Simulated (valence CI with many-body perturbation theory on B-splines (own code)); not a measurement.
Results of a calculation; reference values are marked as such.
# Energy levels of Lr22+

Method: configuration interaction combined with many-body perturbation theory (CI+MBPT): three valence electrons over a frozen Dirac-Fock core [Xe] 4f14 5d10, radial functions for each j: 8 s, 8 p, 9 d, 9 f, 6 g, 3 h, 2 i, with the one-electron correlation potential Σ1, the two-electron term Σ2, the three-electron term Σ3, Breit, model QED; selected CI, second order for the rest (own B-spline code, finite nucleus).

No measured levels were compared; by estimate terms of the open shell hold to a few per cent of their energy, and close levels can change places; configurations with another count of f electrons can be misplaced by thousands of cm⁻¹. Core correlation moves these levels by up to 12000 cm⁻¹, and in measured spectra 5 to 20 % of such shifts remained as error; rates that hang on mixing are uncertain with them.

Levels 1 to 45 of 64, with energies above the lowest level, (5f5/2 6s^2) J=5/2. "Leading %" is the weight of the configuration and term that name the level; weights of strongly mixed levels are sums over their largest components and can fall short. In the jj column 3d3/2^4 stands for four electrons in 3d with j = 3/2.

```csv
No.,Configuration,Term,J,E (cm⁻¹),Leading %,Leading jj,g,Second component
1,5f 6s2,2F°,5/2,0.0,99,5f5/2 6s^2 (99 %),0.855,
2,5f 6s2,2F°,7/2,35251,99,5f7/2 6s^2 (99 %),1.141,
3,5f2 6s,4H,7/2,82802,87,5f5/2^2 6s (97 %),0.696,12 % 5f2 6s 2G
4,5f2 6s,4H,9/2,90300,57,5f5/2^2 6s (92 %),0.984,24 % 5f2 6s 2H
5,5f2 6s,4F,3/2,95115,80,5f5/2^2 6s (91 %),0.483,18 % 5f2 6s 2D
6,5f2 6s,4F,5/2,100940,58,5f5/2^2 6s (88 %),1.049,21 % 5f2 6s 2D
7,5f2 6s,4H,11/2,117800,90,5f5/2 5f7/2 6s (96 %),1.126,9 % 5f2 6s 2H
8,5f2 6s,4H,9/2,121370,37,5f5/2 5f7/2 6s (94 %),1.081,25 % 5f2 6s 2G
9,5f2 6s,4F,7/2,122480,86,5f5/2 5f7/2 6s (99 %),1.182,10 % 5f2 6s 2G
10,5f2 6s,2H,9/2,129830,57,5f5/2 5f7/2 6s (96 %),1.049,28 % 5f2 6s 4F
11,5f2 6s,4P,1/2,131360,77,5f5/2^2 6s (84 %),2.412,15 % 5f2 6s 2S
12,5f2 6s,2F,5/2,131560,41,5f5/2 5f7/2 6s (88 %),1.022,39 % 5f2 6s 4F
13,5f2 6s,2G,7/2,133450,50,5f5/2 5f7/2 6s (94 %),0.977,34 % 5f2 6s 2F
14,5f2 6s,4H,13/2,137060,75,5f5/2 5f7/2 6s (62 %),1.191,25 % 5f2 6s 2I
15,5f2 6s,4P,3/2,145500,63,5f5/2 5f7/2 6s (93 %),1.374,23 % 5f2 6s 2D
16,5f2 6s,4P,5/2,145680,48,5f5/2 5f7/2 6s (99 %),1.270,35 % 5f2 6s 2F
17,5f2 6s,2I,11/2,148070,56,5f5/2 5f7/2 6s (91 %),0.996,42 % 5f2 6s 2H
18,5f2 6s,4P,3/2,154330,33,5f5/2 5f7/2 6s (86 %),1.236,30 % 5f2 6s 2P
19,5f2 6s,2G,9/2,160920,48,5f7/2^2 6s (98 %),1.202,46 % 5f2 6s 4F
20,5f2 6s,2P,1/2,164300,83,5f5/2 5f7/2 6s (91 %),0.977,13 % 5f2 6s 4P
21,5f2 6s,2I,13/2,165330,75,5f7/2^2 6s (62 %),1.113,25 % 5f2 6s 4H
22,5f2 6s,2F,7/2,170970,64,5f7/2^2 6s (95 %),1.073,27 % 5f2 6s 2G
23,5f2 6s,2H,11/2,171920,48,5f7/2^2 6s (87 %),1.018,44 % 5f2 6s 2I
24,5f2 6s,2D,5/2,181100,50,5f7/2^2 6s (99 %),1.338,41 % 5f2 6s 4P
25,5f3,4I°,9/2,189480,69,5f5/2^3 (94 %),0.792,26 % 5f3 2H°
26,5f2 6s,2P,3/2,190830,65,5f7/2^2 6s (87 %),1.165,29 % 5f2 6s 2D
27,6s2 6p,2P°,1/2,195480,99,6s^2 6p1/2 (99 %),0.664,
28,5f3,4F°,3/2,209890,41,5f5/2^3 (93 %),0.764,38 % 5f3 2D°
29,5f3,4I°,11/2,218070,90,5f5/2^2 5f7/2 (97 %),0.976,9 % 5f3 2H°
30,5f3,4G°,5/2,223110,50,5f5/2^3 (86 %),0.779,25 % 5f3 2F°
31,5f2 6s,2S,1/2,224810,81,5f7/2^2 6s (92 %),1.944,10 % 5f2 6s 4P
32,5f3,2G°,9/2,230670,35,5f5/2^2 5f7/2 (92 %),1.007,23 % 5f3 4I°
33,5f3,4I°,13/2,234900,60,5f5/2^2 5f7/2 (76 %),1.045,34 % 5f3 2K°
34,5f3,4S°,3/2,236950,44,5f5/2^2 5f7/2 (96 %),1.363,28 % 5f3 4F°
35,5f3,4F°,5/2,237100,64,5f5/2^2 5f7/2 (96 %),0.962,20 % 5f3 4G°
36,5f3,2G°,7/2,238940,51,5f5/2^2 5f7/2 (97 %),1.010,29 % 5f3 4F°
37,5f3,2K°,15/2,246210,43,5f5/2^2 5f7/2 (78 %),1.076,32 % 5f3 4I°
38,5f3,4G°,7/2,246740,63,5f5/2^2 5f7/2 (91 %),1.065,25 % 5f3 4F°
39,5f3,4D°,1/2,254680,56,5f5/2^2 5f7/2 (97 %),0.289,44 % 5f3 2P°
40,5f3,4D°,3/2,254780,43,5f5/2^2 5f7/2 (86 %),1.066,32 % 5f3 2D°
41,5f3,2H°,11/2,254800,42,5f5/2^2 5f7/2 (85 %),1.068,34 % 5f3 2I°
42,5f3,4D°,5/2,255240,40,5f5/2^2 5f7/2 (92 %),1.143,35 % 5f3 2D°
43,5f3,4F°,9/2,258380,34,5f5/2^2 5f7/2 (58 %),1.141,25 % 5f3 2H°
44,5f3,2K°,13/2,259030,55,5f5/2 5f7/2^2 (78 %),1.008,40 % 5f3 4I°
45,5f3,4G°,9/2,268390,39,5f5/2 5f7/2^2 (88 %),1.074,37 % 5f3 2H°
```

The ionisation energy to 6s2 1S_0 of the next ion comes out as 498.95 eV (NIST: 510 ± 30 eV (theoretical)). All 64 levels together are meant to be complete up to 306810 cm⁻¹.

Run time: the calculation behind this needed 3 min of wall time on one thread of Arm Neoverse V1. The host was shared with other jobs, which can slow a run.
